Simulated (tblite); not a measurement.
Parent: `[CH:1]#[C:2][Si@H:3]([F:4])[C:5]#[C:6][CH3:7]`, C5H5FSi.

Computed geometry: GFN2-xTB, gas phase. One conformer each, not checked by frequencies here.

```
coordinate of the parent    value
                   C1≡C2  1.201 Å
                  C2–Si3  1.848 Å
                  Si3–F4  1.616 Å
                  Si3–C5  1.840 Å
                   C5≡C6  1.205 Å
                   C6–C7  1.444 Å
               C1–C2–Si3   179.4°
               C2–Si3–F4   107.1°
               C2–Si3–C5   109.1°
               F4–Si3–C5   107.9°
               Si3–C5–C6   179.2°
                C5–C6–C7   179.7°
```

Question: How does the shared frame change in `[CH:1]#[C:2][Si@:3]([F:4])([C:5]#[C:6][CH3:7])[S:8][SiH3:9]` with C2–Si3–S8–Si9 -168°, C5H7FSSi2? Atoms pair as C1 = C1, C2 = C2, Si3 = Si3, F4 = F4, C5 = C5, C6 = C6, C7 = C7 (parent first).

Answer: 
| parent | relative | value in the relative | change |
| --- | --- | --- | --- |
| C1≡C2 | C1≡C2 | 1.201 Å | 0.000 |
| C2–Si3 | C2–Si3 | 1.840 Å | -0.008 |
| Si3–F4 | Si3–F4 | 1.617 Å | +0.001 |
| Si3–C5 | Si3–C5 | 1.837 Å | -0.003 |
| C5≡C6 | C5≡C6 | 1.205 Å | 0.000 |
| C6–C7 | C6–C7 | 1.442 Å | -0.002 |
| C1–C2–Si3 | C1–C2–Si3 | 179.3° | -0.1 |
| C2–Si3–F4 | C2–Si3–F4 | 108.4° | +1.3 |
| C2–Si3–C5 | C2–Si3–C5 | 113.7° | +4.6 |
| F4–Si3–C5 | F4–Si3–C5 | 107.1° | -0.8 |
| Si3–C5–C6 | Si3–C5–C6 | 176.5° | -2.7 |
| C5–C6–C7 | C5–C6–C7 | 178.9° | -0.8 |

Of the parent's bonds, C2–Si3 changes most (-0.008 Å). Bonds of the relative outside the shared frame: Si3–S8 2.159, S8–Si9 2.142 Å. Point group C1 → C1.

Run times: of two timed runs behind this (GFN2-xTB geometry optimisation; inputs of 12 to 16 atoms), the shorter took 0.27 s of wall time and the longer 1.1 s, on one thread of Arm Neoverse N1 or Arm Neoverse V2. The hosts were shared with other jobs, which can slow a run.
